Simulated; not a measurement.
Reaction (ligand exchange at the Si–Cl bond): `CC[Si](Cl)(CC)CC` + NH₃ → `CC[Si](N)(CC)CC` + HCl

Isolated molecules relaxed with PBE0-D4/def2-TZVP; ΔE leaves out vibrations. CCSD(T)/CBS is the MP2 limit (def2-TZVPP, def2-QZVPP) plus CCSD(T) − MP2 in def2-TZVPP, frozen cores. This one scheme is used for every species. Each species was taken in one conformer, which may not be the lowest.

`CC[Si](Cl)(CC)CC`:

Z-matrix (Å, degrees):
```
C
C 1 1.525
H 1 1.093 2 111.6
H 1 1.092 2 111.1 3 -120.2
H 1 1.093 2 111.5 3 120.0
Si 2 1.871 1 114.8 3 178.6
H 2 1.097 1 110.4 3 -59.9
H 2 1.096 1 110.4 3 56.8
C 6 1.871 2 112.0 1 54.1
C 6 1.871 2 110.8 1 180.0
Cl 6 2.083 2 107.5 1 -62.7
C 9 1.527 6 113.3 2 62.5
H 9 1.095 6 108.2 2 -174.5
H 9 1.095 6 108.1 2 -60.5
C 10 1.525 6 114.8 2 179.9
H 10 1.097 6 107.4 2 -56.9
H 10 1.096 6 107.6 2 56.5
H 12 1.093 9 111.7 6 60.0
H 12 1.093 9 111.6 6 -60.1
H 12 1.093 9 111.5 6 180.0
H 15 1.093 10 111.6 6 -178.6
H 15 1.093 10 111.5 6 61.4
H 15 1.092 10 111.1 6 -58.4
```

NH₃:

```xyz
4

N    -0.101    0.261    0.034
H    -0.654   -0.273   -0.625
H     0.850    0.270   -0.313
H    -0.095   -0.257    0.904
```

`CC[Si](N)(CC)CC`:

Cartesian coordinates in Å:
```
C 2.149 1.227 -1.521
C 0.973 1.552 -0.606
Si 0.321 0.085 0.369
N 1.584 -0.459 1.420
C -1.234 0.635 1.279
C -1.886 -0.459 2.118
C -0.080 -1.368 -0.752
C -1.173 -1.076 -1.776
H 2.970 0.776 -0.960
H 1.862 0.516 -2.300
H 2.536 2.119 -2.022
H 1.258 2.332 0.113
H 0.144 1.982 -1.182
H 1.986 0.160 2.106
H 1.579 -1.407 1.761
H -0.967 1.488 1.915
H -1.949 1.029 0.547
H -1.184 -0.864 2.854
H -2.758 -0.094 2.667
H -2.220 -1.294 1.497
H -0.370 -2.222 -0.128
H 0.844 -1.670 -1.257
H -2.116 -0.808 -1.293
H -1.371 -1.939 -2.418
H -0.898 -0.243 -2.429
```

HCl:

Z-matrix (Å, degrees):
```
Cl
H 1 1.279
```

```
           species  CCSD(T)/CBS(def2) energy (Eh)
`CC[Si](Cl)(CC)CC`                     -986.30797
               NH₃                      -56.50880
 `CC[Si](N)(CC)CC`                     -582.40990
               HCl                     -460.38127
```

Task: Work out ΔE.

Result: ΔE = (-582.40990) + (-460.38127) − (-986.30797) − (-56.50880) = 0.02560 Eh = +67.2 kJ/mol.

Largest T1 diagnostic among the species: 0.009.

Leaving LDA and LC-ωPBE aside and taking each functional with its dispersion term where it has one, the values, not all of them listed here, spread over 8.2 kJ/mol, from CAM-B3LYP-D4 to B97M-V. LDA lies −7.7 kJ/mol from PBE without D4.

Wall times of runs on species here (2 to 25 atoms): PBE0-D4/def2-TZVPP single point (4 runs), 0.2 to 7 s each on 2 to 4 threads, plus one NVIDIA H100 GPU for 2 of the runs; B97M-V/def2-TZVPP single point (4 runs), 0.7 to 5 s each on 2 to 4 threads, plus one NVIDIA H100 GPU for 2 of the runs; CCSD(T)/def2-QZVPP single point (2 runs), 0.95 to 10 s each on 2 threads; CCSD(T)/def2-TZVPP single point (4 runs), 0.25 to 31 s each on 2 to 4 threads, plus one NVIDIA H100 GPU for 2 of the runs. The processor was AMD EPYC 7R13 (where recorded). Some hosts and some GPUs were shared, so the times are rough. The program was a development build.
